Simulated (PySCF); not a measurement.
germanium monotelluride (GeTe), singlet, at a GFN2-xTB geometry (core potentials on Te).

The PySCF input:
```python
from pyscf import gto, scf, dft

mol = gto.M(
    atom='''
Ge   -0.000000   -0.000000   -1.458150
Te    0.000000    0.000000    0.897323
''',
    basis='def2-svp',
    ecp={'Te': 'def2-svp'},
    charge=0,
    spin=0,
    verbose=4,
)

mf = dft.RKS(mol)
mf.xc = 'camb3lyp'
mf.kernel()
```

Question: Estimate the Mulliken (on the basis functions themselves) charges in atom order that CAMB3LYP/def2-SVP (PySCF) returns for this input.

Answer: Ge1 0.18, Te2 -0.18

Question: Estimate the number of basis functions that CAMB3LYP/def2-SVP returns for this input.

Answer: 58

Question: Predict the HOMO energy from CAMB3LYP/def2-SVP.

Answer: -8.04 eV

Question: What total energy does CAMB3LYP/def2-SVP give?

Answer: -2344.9016 Eh
